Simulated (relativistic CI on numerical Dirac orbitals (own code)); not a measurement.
Computed by Dirac-Coulomb-Breit CI, orbitals from a KLI potential per configuration, model QED, unscaled Slater integrals (own radial code, finite nucleus).

The strongest absorption lines from the ground level of an ion, among the configurations computed and to levels below about 2410 eV (vacuum wavelength in Å, gf): 8.5004 (0.00068), 8.5896 (0.0034), 12.139 (0.8), 12.160 (1.4), 12.392 (0.016), 12.575 (0.59), 13.020 (0.19), 13.148 (0.002).

(1) Which ion is it?
A. Hs85+
B. Md78+
C. Hs83+
D. Mc92+

Results:

(1) A. Hs85+ has 23 electrons and the ground level 3s²3p⁶3d⁵ ²D5/2; the strongest line goes to 3s²3p⁵3d⁶ ²D°5/2. The pattern of lines fixes the number of electrons, and along that sequence the line energies rise steadily with the charge (about as its square where n changes within one kind of shell, about linearly where n is kept but much faster in heavy ions where fine structure, which grows about as Z⁴, sets the gap, and irregularly where shells cross), which fixes Z. Configurations outside the model, such as inner-shell arrays, can give stronger lines. At this charge energies of transitions that change n are usually good to better than 1 %, and those within a shell (Δn = 0) to a few per cent.

LS names give the leading component of a level, which can be under half, so a name can repeat, a term be missing and a line seem to break the LS rules.

The calculation behind this took 1.6 s (wall time) on one thread (processor not recorded).
